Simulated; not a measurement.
A set of 12 reactions (ligand exchange), with CCSD(T)/CBS values in kJ/mol:

```json
{"reaction": "`FC1=CB1[SiH3]` + `[OH][GeH2][OH]` → `[OH][GeH2][O][SiH3]` + `FC1=CB1`", "ΔE": "-105.8"}
{"reaction": "`BSBS` + `CS[SiH2]O` → `BO[SiH2]SC` + `SBS`", "ΔE": "-55.1"}
{"reaction": "`C=C[CH2][GeH2][F]` + `[NH2][GeH3]` → `[F][GeH2][NH][GeH3]` + `C=CC`", "ΔE": "-40.4"}
{"reaction": "`C=C[SiH2][S][GeH3]` + NH₃ → `[NH2][GeH3]` + `C=C[SiH2]S`", "ΔE": "58.1"}
{"reaction": "`O[SiH](O)S[SiH2]Cl` + CH₃SH → `CS[SiH](O)O` + `S[SiH2]Cl`", "ΔE": "7.3"}
{"reaction": "`[SiH3][SiH2][SiH2][SiH2][GeH2][SiH3]` + `OBCl` → `[SiH3]OBCl` + `[SiH3][SiH2][SiH2][SiH2][GeH3]`", "ΔE": "-58.2"}
{"reaction": "`[SiH3][O][GeH2][SH]` + `C/N=C\\N` → `C/N=C/N[SiH3]` + `[OH][GeH2][SH]`", "ΔE": "37.6"}
{"reaction": "`O[SiH](O)C#[C][GeH3]` + `N[SiH](Cl)Cl` → `O[SiH](O)N[SiH](Cl)Cl` + `C#[C][GeH3]`", "ΔE": "-38.5"}
{"reaction": "`N[SiH2][SiH3]` + `[OH][Ga]([OH])[Br]` → `[OH][Ga]([Br])[O][SiH3]` + `N[SiH3]`", "ΔE": "-102.0"}
{"reaction": "`C[N](C)[In]([Cl])[Cl]` + H–F → `[F][In]([Cl])[Cl]` + `CNC`", "ΔE": "-23.3"}
{"reaction": "`C[SiH2]O[SiH2]F` + `CO[SiH2]S` → `CO[SiH2]S[SiH2]F` + `C[SiH2]O`", "ΔE": "61.3"}
{"reaction": "`[SiH3]C[SiH2][TeH]` + `NC(N)(F)F` → `NC(F)(F)N[SiH3]` + `C[SiH2][TeH]`", "ΔE": "-40.4"}
```

Isolated molecules relaxed with PBE0-D4/def2-TZVP; ΔE leaves out vibrations. CBS: MP2 limit from def2 TZ/QZ plus the TZ coupled-cluster correction, frozen cores. This one scheme is used for every species. Double bonds are as drawn, so ΔE can hold a change between cis and trans. Functionals use def2-TZVPP. B3LYP here is the variant with VWN-RPA as its local correlation; programs differ in this. Elements past krypton have def2 core potentials. For Br, Ga, Ge, In, Te outer-core shells are correlated without core-valence functions, which leaves a few kJ/mol of doubt a bond. Scalar relativity is left out up to krypton. One conformer a species, not always the lowest.

**Question.** Give the mean, mean absolute and largest difference (level minus CCSD(T)/CBS, kJ/mol) for: PBE-D4, r2SCAN-D4, PBE0-D4, B3LYP-D4, ωB97X-V, ωB97M-V, B2PLYP, PBE, PBE0, B3LYP, MP2/def2-TZVPP, CCSD/def2-TZVPP, CCSD(T)/def2-TZVPP, HF/def2-QZVPP. (Estimate.)

**Answer.** The calculation gave: 
| level | mean | mean absolute | largest |
| --- | --- | --- | --- |
| PBE-D4 | 5.3 | 11.7 | 29.0 |
| r2SCAN-D4 | -0.1 | 4.1 | -18.3 |
| PBE0-D4 | 3.5 | 7.9 | 18.9 |
| B3LYP-D4 | -1.9 | 2.6 | -15.3 |
| ωB97X-V | -2.4 | 3.2 | -18.6 |
| ωB97M-V | -2.7 | 2.8 | -15.8 |
| B2PLYP | -3.5 | 5.6 | -16.9 |
| PBE | 4.1 | 12.4 | 29.6 |
| PBE0 | 2.3 | 8.3 | 19.5 |
| B3LYP | -3.8 | 7.7 | -28.7 |
| MP2/def2-TZVPP | -0.8 | 2.9 | -9.2 |
| CCSD/def2-TZVPP | -2.3 | 3.7 | 7.8 |
| CCSD(T)/def2-TZVPP | -0.7 | 1.4 | -4.1 |
| HF/def2-QZVPP | -12.9 | 19.5 | -40.8 |

The largest T1 diagnostic in the set is 0.015, for `BSBS` (customary mark 0.02).

CCSD(T)/CBS is a level of theory with its own doubt, and the functionals carry their triple-zeta basis error, so these figures describe this set and don't rank the functionals.

Wall times of runs on species here (2 to 20 atoms): PBE-D4/def2-TZVPP single point (47 runs), 0.2 to 9.5 s each on 2 to 4 threads, plus one NVIDIA H100 GPU for 7 of the runs; B3LYP-D4/def2-TZVPP single point (47 runs), 0.25 to 22 s each on 2 to 4 threads, plus one NVIDIA H100 GPU for 7 of the runs; B97M-V/def2-TZVPP single point (37 runs), 0.45 to 25 s each on 2 to 4 threads, plus one NVIDIA H100 GPU for 4 of the runs; MP2/def2-QZVPP single point (38 runs), 3.1 to 64 s each on 2 to 4 threads, plus one NVIDIA H100 GPU for 10 of the runs; CCSD(T)/def2-TZVPP single point (47 runs), 0.25 s to 7.5 min each on 2 to 4 threads, plus one NVIDIA H100 GPU for 14 of the runs; PBE0-D4/def2-TZVP vibrational analysis (34 runs), 1.2 s to 4.7 min each on 2 to 4 threads, plus one NVIDIA H100 GPU for 6 of the runs. They ran on various AMD EPYC, Arm Neoverse and Intel Xeon processors (where recorded). Some hosts and some GPUs were shared with other jobs. The program was a development build.
